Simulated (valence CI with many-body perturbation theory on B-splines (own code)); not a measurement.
# E1 line list for Ts¹⁰³⁺

Method: relativistic CI+MBPT: four valence electrons over a frozen Dirac-Fock core [Ne], a basis of 11 s, 11 p, 10 d, 8 f, 5 g, 2 h functions for each j, with the one-electron correlation potential Σ1, the two-electron term Σ2, the three-electron term Σ3, Breit, model QED; selected CI, second order for the rest, scaled by the run's own slope (own B-spline code, finite nucleus).

No measured spectrum was set against this ion. As an estimate, large intervals hold to a few tenths of a per cent, small ones and those within an open d or f shell to about a per cent. Among the levels kept, up to 930 cm⁻¹ of a level comes from second order outside the variational space, and about a tenth of that is noise between levels of different J, which matters for small intervals. The start configuration was taken from a lighter ion of the sequence.

Lines 151 to 200 of 560 in falling wavelength, among levels below 954.75 Ry, chosen from the strongest by gf and those to the six lowest levels. Wavelengths and rates use the calculated energies. Electric multipoles are in the length gauge, E1 and E2 with the static RPA response of the core. Weak lines are less certain than strong ones. Lines between different terms over intervals too small for the method are left out, as are lines whose strength nearly cancels. The highest levels of a list are the least certain.

Levels are named by their leading jj configuration (3d3/2^4 stands for four electrons in 3d with j = 3/2), which in mixed levels can hold well under half, so a name can repeat and another be missing. Letters in brackets count levels of one name in rising energy.

```
λ vac (Å)                           Upper                           Lower   A (s⁻¹)  S (a.u.)
    11.11       (3p1/2^2 3p3/2 3d5/2) J=2  (3s 3p1/2 3p3/2 3d3/2) J=1 [a]  1.04e+12  3.52e-03
    11.10              (3s^2 3d5/2^2) J=2          (3s^2 3p3/2 3d5/2) J=2  6.12e+12  2.06e-02
    11.10           (3p1/2^2 3d5/2^2) J=4       (3p1/2^2 3p3/2 3d5/2) J=4  1.70e+12  1.03e-02
    11.10      (3s 3p1/2 3d5/2^2) J=2 [a]  (3s 3p1/2 3p3/2 3d5/2) J=2 [a]  5.58e+12  1.88e-02
    11.10              (3s^2 3d5/2^2) J=4          (3s^2 3p3/2 3d5/2) J=4  2.47e+12  1.50e-02
    11.08          (3s 3p1/2 3d5/2^2) J=5      (3s 3p1/2 3p3/2 3d5/2) J=5  2.28e+12  1.68e-02
    11.03      (3s 3p1/2 3d5/2^2) J=1 [a]  (3s 3p1/2 3p3/2 3d5/2) J=1 [a]  2.34e+12  4.64e-03
    11.02  (3s 3p1/2 3d3/2 3d5/2) J=4 [c]  (3s 3p1/2 3p3/2 3d3/2) J=3 [b]  8.09e+11  4.81e-03
    11.01          (3s 3p1/2^2 3d5/2) J=2          (3s 3p1/2^2 3p3/2) J=2  5.63e+11  1.85e-03
    11.00      (3s 3p1/2 3d5/2^2) J=4 [a]  (3s 3p1/2 3p3/2 3d5/2) J=4 [a]  2.41e+12  1.42e-02
    10.98           (3p1/2^2 3d5/2^2) J=2  (3s 3p1/2 3d3/2 3d5/2) J=2 [a]  1.77e+12  5.77e-03
    7.384          (3s 3p1/2^2 4p3/2) J=1             (3s 3p1/2^2 4s) J=0  3.56e+13  2.12e-02
    7.325          (3s^2 3p1/2 4d3/2) J=1          (3s^2 3p1/2 4p1/2) J=0  3.46e+13  2.01e-02
    7.298          (3s 3p1/2^2 4p3/2) J=2             (3s 3p1/2^2 4s) J=1  5.44e+13  5.22e-02
    7.291          (3s^2 3p1/2 4p3/2) J=1             (3s^2 3p1/2 4s) J=1  1.92e+13  1.10e-02
    7.286          (3s^2 3p1/2 4p3/2) J=2             (3s^2 3p1/2 4s) J=1  5.54e+13  5.29e-02
    7.273          (3s^2 3p1/2 4p3/2) J=1             (3s^2 3p1/2 4s) J=0  3.71e+13  2.11e-02
    7.245          (3s 3p1/2^2 4p3/2) J=1             (3s 3p1/2^2 4s) J=1  1.95e+13  1.10e-02
    7.202          (3s 3p1/2^2 4d3/2) J=2          (3s 3p1/2^2 4p1/2) J=1  5.19e+13  4.79e-02
    7.192          (3s 3p1/2^2 4d3/2) J=1          (3s 3p1/2^2 4p1/2) J=0  3.68e+13  2.03e-02
    7.192          (3s 3p1/2^2 4d3/2) J=1          (3s 3p1/2^2 4p1/2) J=1  1.88e+13  1.04e-02
    7.179          (3s^2 3p1/2 4d3/2) J=2          (3s^2 3p1/2 4p1/2) J=1  5.44e+13  4.96e-02
    7.150          (3s^2 3p1/2 4d3/2) J=1          (3s^2 3p1/2 4p1/2) J=1  1.90e+13  1.03e-02
    3.534              (3s^2 3p3/2^2) J=2          (3s^2 3p1/2 3d3/2) J=2  3.70e+10  4.03e-06
    3.513              (3s^2 3p3/2^2) J=2          (3s 3p1/2^2 3p3/2) J=1  4.27e+11  4.57e-05
    3.477              (3s^2 3p3/2^2) J=0          (3s 3p1/2^2 3p3/2) J=1  4.71e+11  9.77e-06
    3.472              (3s^2 3p3/2^2) J=2          (3s 3p1/2^2 3p3/2) J=2  1.81e+11  1.87e-05
    2.989      (3s 3p3/2 3d3/2^2) J=3 [a]              (3s^2 3d3/2^2) J=2  1.50e+13  1.38e-03
    2.984  (3s 3p1/2 3p3/2 3d3/2) J=2 [a]          (3s^2 3p1/2 3d3/2) J=2  5.55e+12  3.64e-04
    2.981      (3s 3p3/2^2 3d3/2) J=1 [a]          (3s^2 3p3/2 3d3/2) J=0  3.11e+13  1.22e-03
    2.979      (3s 3p3/2^2 3d3/2) J=3 [a]          (3s^2 3p3/2 3d3/2) J=2  6.72e+13  6.13e-03
    2.978      (3s 3p1/2 3p3/2^2) J=2 [a]          (3s^2 3p1/2 3p3/2) J=2  3.54e+11  2.31e-05
    2.976  (3s 3p1/2 3p3/2 3d5/2) J=2 [a]          (3s^2 3p1/2 3d5/2) J=2  3.30e+13  2.15e-03
    2.974      (3s 3p3/2^2 3d3/2) J=2 [b]          (3s^2 3p3/2 3d3/2) J=1  5.56e+13  3.61e-03
    2.974  (3s 3p1/2 3p3/2 3d3/2) J=1 [a]          (3s^2 3p1/2 3d3/2) J=2  3.73e+12  1.45e-04
    2.972      (3s 3p3/2 3d3/2^2) J=1 [a]  (3s 3p1/2 3p3/2 3d3/2) J=0 [b]  2.15e+13  8.37e-04
    2.971   (3p1/2 3p3/2^2 3d3/2) J=2 [b]  (3s 3p1/2 3p3/2 3d3/2) J=1 [d]  2.58e+13  1.67e-03
    2.969  (3s 3p1/2 3p3/2 3d3/2) J=2 [a]          (3s 3p1/2^2 3p3/2) J=1  1.01e+13  6.55e-04
    2.969      (3s 3p1/2 3p3/2^2) J=2 [a]          (3s^2 3p1/2 3p3/2) J=1  5.80e+13  3.75e-03
    2.968   (3p1/2 3p3/2^2 3d3/2) J=2 [a]  (3s 3p1/2 3p3/2 3d3/2) J=1 [b]  1.57e+13  1.02e-03
    2.967  (3s 3p1/2 3p3/2 3d3/2) J=3 [a]          (3s^2 3p1/2 3d3/2) J=2  4.89e+12  4.41e-04
    2.966      (3s 3p3/2 3d3/2^2) J=1 [a]  (3s 3p1/2 3p3/2 3d3/2) J=1 [d]  2.26e+13  8.75e-04
    2.966  (3s 3p1/2 3p3/2 3d3/2) J=2 [c]          (3s^2 3p1/2 3d3/2) J=1  2.46e+13  1.59e-03
    2.965   (3p1/2 3p3/2^2 3d3/2) J=2 [c]  (3s 3p1/2 3p3/2 3d3/2) J=1 [d]  5.87e+13  3.77e-03
    2.962   (3p1/2 3p3/2^2 3d3/2) J=1 [a]  (3s 3p1/2 3p3/2 3d3/2) J=1 [b]  1.09e+14  4.21e-03
    2.962  (3s 3p1/2 3p3/2 3d3/2) J=0 [a]          (3s 3p1/2^2 3p3/2) J=1  4.17e+12  5.34e-05
    2.961   (3p1/2 3p3/2^2 3d3/2) J=3 [a]  (3s 3p1/2 3p3/2 3d3/2) J=2 [c]  1.51e+13  1.35e-03
    2.961       (3p1/2 3p3/2^2 3d3/2) J=0  (3s 3p1/2 3p3/2 3d3/2) J=1 [c]  1.18e+14  1.51e-03
    2.960          (3s 3p3/2^2 3d3/2) J=4          (3s^2 3p3/2 3d3/2) J=3  1.25e+14  1.44e-02
    2.958   (3p1/2 3p3/2^2 3d3/2) J=3 [b]  (3s 3p1/2 3p3/2 3d3/2) J=2 [d]  1.81e+14  1.61e-02
```

Time and hardware: the calculation behind this took 2.3 min of wall time on one thread of Intel Xeon Platinum 8488C (Sapphire Rapids). The host was shared, so the time is rough.
